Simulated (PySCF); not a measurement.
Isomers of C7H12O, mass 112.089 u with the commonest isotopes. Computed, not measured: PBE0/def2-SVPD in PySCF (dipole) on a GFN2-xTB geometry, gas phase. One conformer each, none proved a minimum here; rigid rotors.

**Question.** Order these by rotational constant B, smallest first.
A. `[CH3:1][C:2](=[O:3])[CH2:4][CH:5]1[CH2:6][CH2:7][CH2:8]1` with C1–C2–C4–C5 94°, C2–C4–C5–C6 -81°, C4–C5–C6–C7 -132°, C5–C6–C7–C8 12°, C6–C7–C8–C5 -12°, C4–C5–C8–C7 133°
B. `[CH2:1]=[CH:2][C@@H:3]1[CH2:4][CH2:5][O:6][C@@H:7]1[CH3:8]` with C1–C2–C3–C4 -128°, C2–C3–C4–C5 -88°, C3–C4–C5–O6 -13°, C4–C5–O6–C7 -12°, C5–O6–C7–C8 156°
C. `[CH3:1][CH:2]([CH3:3])[C:4]1=[CH:5][CH2:6][O:7][CH2:8]1` with C1–C2–C4–C5 112°
D. `[CH3:1][CH2:2][C@@:3]12[CH2:4][C@@H:5]1[C@@H:6]2[O:7][CH3:8]` with C1–C2–C3–C4 95°, C5–C6–O7–C8 -144°

**Answer.** A (1163 MHz), C (1297 MHz), D (1738 MHz), B (1912 MHz).

**Question.** Order these by radius of gyration √(Σ m r²/M), smallest first.
A. `[CH3:1][CH:2]([CH3:3])[C:4]1=[CH:5][CH2:6][O:7][CH2:8]1` with C1–C2–C4–C5 112°
B. `[CH3:1][CH2:2][C@@:3]12[CH2:4][C@@H:5]1[C@@H:6]2[O:7][CH3:8]` with C1–C2–C3–C4 95°, C5–C6–O7–C8 -144°
C. `[CH3:1][C:2](=[O:3])[CH2:4][CH:5]1[CH2:6][CH2:7][CH2:8]1` with C1–C2–C4–C5 94°, C2–C4–C5–C6 -81°, C4–C5–C6–C7 -132°, C5–C6–C7–C8 12°, C6–C7–C8–C5 -12°, C4–C5–C8–C7 133°
D. `[CH2:1]=[CH:2][C@@H:3]1[CH2:4][CH2:5][O:6][C@@H:7]1[CH3:8]` with C1–C2–C3–C4 -128°, C2–C3–C4–C5 -88°, C3–C4–C5–O6 -13°, C4–C5–O6–C7 -12°, C5–O6–C7–C8 156°

**Answer.** D (1.908 Å), B (1.975 Å), A (2.025 Å), C (2.153 Å).

**Question.** Order these by rotational constant A, largest first.
A. `[CH3:1][C@@H:2]1[CH2:3][CH2:4][CH2:5][C:6](=[O:7])[CH2:8]1` with C1–C2–C3–C4 179°, C2–C3–C4–C5 59°, C3–C4–C5–C6 -55°, C4–C5–C6–O7 -125° (3-methylcyclohexanone)
B. `[CH3:1][CH:2]([CH3:3])[C:4]1=[CH:5][CH2:6][O:7][CH2:8]1` with C1–C2–C4–C5 112°
C. `[CH3:1][CH2:2][C@@:3]12[CH2:4][C@@H:5]1[C@@H:6]2[O:7][CH3:8]` with C1–C2–C3–C4 95°, C5–C6–O7–C8 -144°
D. `[CH2:1]=[CH:2][C@@H:3]1[CH2:4][CH2:5][O:6][C@@H:7]1[CH3:8]` with C1–C2–C3–C4 -128°, C2–C3–C4–C5 -88°, C3–C4–C5–O6 -13°, C4–C5–O6–C7 -12°, C5–O6–C7–C8 156°
E. `[CH3:1][C:2](=[O:3])[CH2:4][CH:5]1[CH2:6][CH2:7][CH2:8]1` with C1–C2–C4–C5 94°, C2–C4–C5–C6 -81°, C4–C5–C6–C7 -132°, C5–C6–C7–C8 12°, C6–C7–C8–C5 -12°, C4–C5–C8–C7 133°

**Answer.** E (4378 MHz), B (4041 MHz), A (3128 MHz), D (2831 MHz), C (2720 MHz).

```json
{"SMILES": "CC[C@@]12C[C@@H]1[C@@H]2OC", "point group": "C1", "Ia (u·Å²)": "185.80", "Ib (u·Å²)": "290.85", "Ic (u·Å²)": "398.04", "κ": "-0.35", "μa (D)": "1.66", "μb (D)": "0.62", "μc (D)": "0.47"}
{"SMILES": "CC(=O)CC1CCC1", "point group": "C1", "Ia (u·Å²)": "115.43", "Ib (u·Å²)": "434.73", "Ic (u·Å²)": "488.77", "κ": "-0.92", "μa (D)": "2.02", "μb (D)": "1.78", "μc (D)": "1.56"}
{"SMILES": "CC(C)C1=CCOC1", "point group": "near Cs", "Ia (u·Å²)": "125.08", "Ib (u·Å²)": "389.55", "Ic (u·Å²)": "404.37", "κ": "-0.97", "μa (D)": "1.65", "μb (D)": "1.11", "μc (D)": "0.42"}
{"SMILES": "C=C[C@@H]1CCO[C@@H]1C", "point group": "C1", "Ia (u·Å²)": "178.54", "Ib (u·Å²)": "264.29", "Ic (u·Å²)": "373.28", "κ": "-0.24", "μa (D)": "0.55", "μb (D)": "0.89", "μc (D)": "1.05"}
{"SMILES": "C[C@@H]1CCCC(=O)C1", "point group": "C1", "Ia (u·Å²)": "161.56", "Ib (u·Å²)": "289.51", "Ic (u·Å²)": "411.48", "κ": "-0.46", "μa (D)": "2.68", "μb (D)": "1.90", "μc (D)": "0.94"}
```

Time and hardware: 5 timed runs behind this (TDDFT PBE0/def2-SVPD; inputs of 20 atoms) took 54 s to 1.9 min of wall time each (median 66 s), on one thread of various Arm Neoverse processors. The hosts were shared, so the times are rough.
